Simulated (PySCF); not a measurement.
F$_{2}$Mn (SMILES [F][Mn][F]), sextet, geometry from GFN2-xTB (such geometries of metal compounds can be far from the true shape).

Here is a job for PySCF.
```python
from pyscf import gto, scf

mol = gto.Mole()
mol.atom = '''
    Mn    0.009789    0.000267   -0.001718
    F    -0.241809    1.281989   -1.098969
    F     0.214616   -1.282730    1.103741
'''
mol.basis = '6-31g*'
mol.charge = 0
mol.spin = 5
mol.verbose = 5
mol.build()

mf = scf.UHF(mol)
mf.kernel()
```

**Question.** Predict the total energy from HF/6-31G* (PySCF).

**Answer.** -1348.6797 Eh

**Question.** What is the computed dipole moment (HF/6-31G*)?

**Answer.** 0.14 D. It comes from the slight bend of this geometry: a linear F–Mn–F with equal bonds would have none.

**Question.** What is the computed nuclear repulsion energy (HF/6-31G*)?

**Answer.** 152.1569 Eh

The total energy and dipole belong to the state on which the SCF converged, which isn't shown to be the lowest. The nuclear repulsion depends on the geometry alone.
